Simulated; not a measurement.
B2(mu-H)2(H)4 (B2H6), SMILES B.B (of the two monomers; the molecule is their bridged dimer), neutral, multiplicity 1.

Geometry optimised at B3LYP-D3(BJ)/def2-TZVP. The isomer is the one that the SMILES or the coordinates give; other isomers of the formula were not compared.

Two levels are set side by side: PBE/def2-TZVPD and CAM-B3LYP/def2-TZVPD. Energy differences of separate SCF runs at the same geometry; the states with an electron removed or added have multiplicity 2 and 2. Differences are taken from unrounded values.

```csv
quantity,CAM-B3LYP
vertical ionisation energy (eV),12.02
vertical singlet–triplet gap (eV),6.50
```

Q: What does PBE give, and how far is it from CAM-B3LYP? (An estimate is asked for; the answer gives what the named calculation found.)

A: 
```
quantity                             PBE  PBE minus CAM-B3LYP
---------------------------------  -----  -------------------
vertical ionisation energy (eV)    11.33                -0.68
vertical singlet–triplet gap (eV)   5.64                -0.87
```
